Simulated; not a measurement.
Values are calculated unless marked as measured or tabulated.
All-electron atom: Bk78+ in [Ar] 3d1.

Level of theory: non-relativistic Kohn-Sham, TPSS, spin-polarised, spherical densities, point nucleus; open shells are filled with parallel spins first (spin-orbit coupling, left out, can overturn this in heavy ions); meta-GGA in the generalised Kohn-Sham scheme; relativity is left out, which matters for an element this heavy (a radial shooting solver on a logarithmic mesh with Libxc functionals).

Energy parts (hartree):
total: -21687.7221
kinetic: 21686.7638
electron-nucleus: -45143.1942
Hartree: 1992.6711
exchange-correlation: -223.9628

Orbitals (lengths in bohr, moments of r in powers of bohr; <r^-3> diverges for s and p1/2; r(max) is where P^2 peaks; r(90%) holds 90 % of the orbital's charge):
orbital,occ.,eigenvalue (hartree),<r^4>,<r^-3>,r(90%),r(max)
1s up,1,-4368.952,2.643e-07,-,0.0277,0.01035
1s down,1,-4368.950,2.643e-07,-,0.0277,0.01035
2s up,1,-960.9601,0.00003917,-,0.0985,0.05565
2s down,1,-960.6194,0.00003914,-,0.0985,0.05565
2p up,3,-941.0245,0.00002412,33690,0.0874,0.04305
2p down,3,-940.7740,0.00002409,33710,0.0873,0.04304
3s up,1,-392.6250,0.0009841,-,0.219,0.1447
3s down,1,-392.3393,0.0009858,-,0.219,0.1448
3p up,3,-384.4630,0.0008233,8872,0.210,0.1349
3p down,3,-384.1247,0.0008251,8854,0.210,0.1349
3d up,1,-371.5418,0.0004805,1644,0.185,0.1037
3d down,0,-371.0695,0.0004820,1643,0.185,0.1038
4s up,0,-211.4512,0.01037,-,0.391,0.2827
4s down,0,-211.3409,0.01039,-,0.391,0.2828
4p up,0,-207.7530,0.009595,3471,0.384,0.2750
4p down,0,-207.6291,0.009615,3466,0.385,0.2751

The highest occupied level is 3d up at -10110.2 eV. Spin moment in Bohr magnetons: 1. The density falls to 0.001 e/bohr^3 at r = 0.46 bohr.

Run time: the run behind this took 0.12 s on one thread (processor not recorded).
